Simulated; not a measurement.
The structure below was handed to an optimiser as a first guess. Ge3Si2, start arrangement: square pyramid, atoms in the order Ge-Ge-Ge-Si-Si.

```xyz
5

Ge     1.6259     0.0000    -0.3265
Ge     0.0000     1.6259    -0.3265
Ge    -1.6259     0.0000    -0.3265
Si     0.0000    -1.6259    -0.3265
Si     0.0000     0.0000     1.3061
```
Charge 0, spin multiplicity 1.

**Question.** Does this structure survive relaxation with PBE-D3(BJ)/def2-TZVP, restricted, and what comes out?

**Answer.** After 11 energy evaluations the energy has fallen by 2.42 eV and the atoms rearrange to a network that is three-dimensional, 6 bonds (2 Ge with 2 neighbours, 1 Ge with 3 neighbours, 1 Si with 2 neighbours, 1 Si with 3 neighbours). Against the start: No longer counted as bonds: Ge1–Si5 (2.30 → 3.17 Å), Ge3–Si5 (2.30 → 3.17 Å). The end point (Cs): minimum.

Final geometry:
Bond lengths (Å): Ge1–Ge2 2.470, Ge1–Si4 2.383, Ge2–Ge3 2.470, Ge2–Si5 2.399, Ge3–Si4 2.383, Si4–Si5 2.312; angles (°): Ge2–Ge1–Si4 78.6, Ge1–Ge2–Ge3 82.2, Ge1–Ge2–Si5 81.4, Ge3–Ge2–Si5 81.4, Ge2–Ge3–Si4 78.6, Ge1–Si4–Ge3 85.8, Ge1–Si4–Si5 85.0, Ge3–Si4–Si5 85.0, Ge2–Si5–Si4 81.4.

Another start of this set ends 0.207 eV lower at this level (three-dimensional, 6 bonds (3 Ge with 2 neighbours, 2 Si with 3 neighbours); a trigonal bipyramid with the Si atoms at the apices). The multiplicity was held at 1; other spin states were not compared, and one may lie lower. Bonds are judged by distance (1.2 times the sum of covalent radii, 1.32 for bridging hydrogen, 1.5 where pieces are held stiffly; atoms across a flat four-ring of two O, N, S or halogen bridges, and doubly bridged s-block atoms, are not joined).

The first relaxation and Hessian took around 5 core-minutes (rough).
